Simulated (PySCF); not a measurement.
**Substituent chemical shifts**

Parent skeleton `[CH3:1][SiH2:2][CH2:3][S:4][SiH2:5][OH:6]`; one hydrogen on atom 5 is replaced by X. Hydrogens on one atom are averaged.

Method: geometry: GFN2-xTB, shieldings: GIAO PBE0/pcSseg-1, in PySCF 2.14 (non-relativistic Hamiltonian, no solvent model, single conformer, rapidly exchanging positions averaged).

δ = σ(ref) − σ, references computed at the same level: 13C (σ = 186.93 ppm), 29Si (σ = 349.16 ppm), 1H (σ = 31.72 ppm) vs TMS; 33S (σ = 503.73 ppm) against CS2; 17O (σ = 336.08 ppm) against H2O.

Parent (X = H): C1 -8.2, Si2 -39.6, C3 6.1, S4 -201.0, Si5 -10.1, O6 17.5, H(C1) 0.31, H(Si2) 4.32, H(C3) 1.44 ppm. Effects are Δδ = δ(X) − δ(H), positive for deshielding.

**Question.** Order these by the shift of C3, most shielded first.
A. X = COOH
B. X = SCH3
C. X = ethynyl

**Answer.** A (+1.3 ppm), C (+3.1 ppm), B (+5.6 ppm).

**Question.** Order these by the shift of S4, most shielded first.
A. X = COOH
B. X = SSiH3
C. X = SH
D. X = C2H5
E. X = ethynyl
F. X = SCH3

**Answer.** E (+37.6 ppm), F (+43.0 ppm), A (+53.6 ppm), D (+64.9 ppm), B (+76.1 ppm), C (+89.4 ppm).

Experimental scales use liquid or dissolved standards, which lie at an offset from isolated H2O (liquid H2O: subtract about 36 ppm).

Cost: 10 timed runs behind this (PBE0/pcSseg-1 NMR shielding; inputs of 16 to 22 atoms) needed 25 s to 2.1 min of wall time each (median 58 s), on one thread of Arm Neoverse N1 or Arm Neoverse V1. The hosts were shared with other jobs.
